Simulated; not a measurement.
Sr III, configuration [Ar] 3d10 4s1 4p6 4f1 (not the ground configuration). All-electron calculation, scalar-relativistic Kohn-Sham, LDA (Slater exchange, Perdew-Wang correlation), spin-polarised, spherical densities, finite nucleus; open shells are filled with parallel spins first (spin-orbit coupling, left out, can overturn this in heavy ions); Fermi nuclear charge, rms radius 4.224 fm. Program: a radial shooting solver on a logarithmic mesh with Libxc functionals.

Normalised radial functions P(r) = r R(r), r in bohr:

r          3d up    4p up  4p down
0.002065  0.0000   0.0012   0.0012
0.003258  0.0000   0.0027   0.0027
0.005099  0.0001   0.0062   0.0061
0.008045  0.0005   0.0139   0.0139
0.01259   0.0019   0.0304   0.0302
0.01987   0.0067   0.0642   0.0639
0.03109   0.0223   0.1242   0.1235
0.04867   0.0688   0.2117   0.2105
0.07679   0.1953   0.2903   0.2887
0.1202    0.4689   0.2470   0.2456
0.1896    0.9223  -0.0393  -0.0392
0.2968    1.3443  -0.4110  -0.4087
0.4683    1.3485  -0.3541  -0.3514
0.7329    0.8527   0.3160   0.3155
1.147     0.2980   0.8967   0.8920
1.81      0.0429   0.7192   0.7214
2.833     0.0018   0.2284   0.2328
4.469     0.0000   0.0219   0.0226
6.996     0.0000   0.0004   0.0004
11.04     0.0000   0.0000   0.0000
17.28     0.0000   0.0000   0.0000

3d up: eigenvalue -154.28 eV, 0 radial nodes, <r> = 0.498 bohr, 90 % of the charge inside 0.807 bohr. 4p up: eigenvalue -45.624 eV, 2 radial nodes at r = 0.181, 0.611 bohr, <r> = 1.48 bohr, 90 % of the charge inside 2.20 bohr. 4p down: eigenvalue -44.596 eV, 2 radial nodes at r = 0.181, 0.611 bohr, <r> = 1.49 bohr, 90 % of the charge inside 2.21 bohr.

The run behind this took 0.25 s on one thread (processor not recorded).
